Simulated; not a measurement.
# Energy profile

The step: C₂H₆BFS ([CH3][CH2][B]([F])[SH]) → C₂H₆ (CC) + BSF; bonds formed: C2–H5; bonds broken: B1–C2, S4–H5 (atoms numbered as in the saddle structure below).

```
11
angstrom
B 0.5348 -0.0829 1.3682
C -0.1628 0.5961 -0.1428
C -0.5455 -0.5678 -1.0393
S 2.1556 0.3104 1.7342
H 1.0637 0.6758 0.3583
F -0.4202 -0.8245 1.9104
H 0.3027 1.4002 -0.7343
H -1.0011 1.0842 0.3619
H -1.1707 -0.2273 -1.8672
H 0.3437 -1.0386 -1.4632
H -1.1000 -1.3255 -0.4862
```

Electronic energies by CCSD(T) at an estimated basis limit (MP2 extrapolated from triple and quadruple zeta, plus CCSD(T) − MP2 in triple zeta), on PBE0-D4/def2-TZVP structures; C2H6BFS, singlet; no counterpoise correction. Basis: def2-TZVPP and def2-QZVPP; cores frozen in the correlated methods. Extrapolation: Hartree–Fock as exp(−7.88 √X), correlation as X^−2.97.

**Question.** Give the profile in eV, counted from the start structure. (Judge from chemistry; the value comes from the calculation.)

**Answer.** Computed:
| point | eV |
| --- | --- |
| start structure | 0.000 |
| saddle | 2.474 |
| end structure | 0.738 |
| separated: BSF (linked as [F][B][S]; B1, S4, F6; singlet) + C2H6 (linked as [CH3][CH3]; C2, C3, H5, H7, H8, H9, H10, H11; singlet) | 0.798 |

The T1 diagnostic stays at or below 0.016.

For scale, one of the runs: CCSD(T)/def2-TZVPP, 250 basis functions, launched by `dft run in.yaml --threads 4 --pin off --events-out ev --progress --plain --max-ram 9574MiB`. Hardware: 4 CPU threads of an Arm Neoverse V2, shared host. Wall time 2.3 min; peak host memory 5.5 GiB.
